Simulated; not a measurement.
The numbers below are computed, except where a source is named.
Problem. All-electron atom: No3+ in [Rn] 5f13 (the NIST ground configuration). Level of theory: scalar-relativistic Kohn-Sham, Wu-Cohen GGA, spin-unpolarised, spherical densities, point nucleus (a radial shooting solver on a logarithmic mesh with Libxc functionals). Some entries of the table are withheld. Estimate them.

orbital,occ.,eigenvalue (eV),r(max) (bohr),<1/r> (bohr^-1)
1s,2,-150495.6,0.006597,151.4
2s,2,-29344.22,0.04072,35.67
2p,6,-23286.22,0.03613,27.63
3s,2,-7663.265,0.1163,12.96
3p,6,-6022.728,0.1221,10.75
3d,10,-4839.250,0.1004,9.832
4s,2,-2084.887,0.2580,5.674
4p,6,-1552.481,0.2816,4.813
4d,10,-1101.487,0.2840,4.337
4f,14,-651.2680,(1),3.996
5s,2,-506.1046,0.5226,2.638
5p,6,-334.4203,0.5883,2.219
5d,10,-178.3780,0.6541,1.868
6s,2,-94.5318,1.089,1.120
6p,6,-54.7121,(2),0.8576
5f,13,-36.7104,0.7805,1.318
7s,0,-25.0909,2.598,0.4438
6d,0,-23.6159,1.884,0.5549
7p,0,-17.2479,3.364,0.3450

Solution. 
(1) 4f r(max) (bohr): 0.2421
(2) 6p r(max) (bohr): 1.333

Cost: the calculation behind this took 0.28 s of wall time on one thread (processor not recorded).
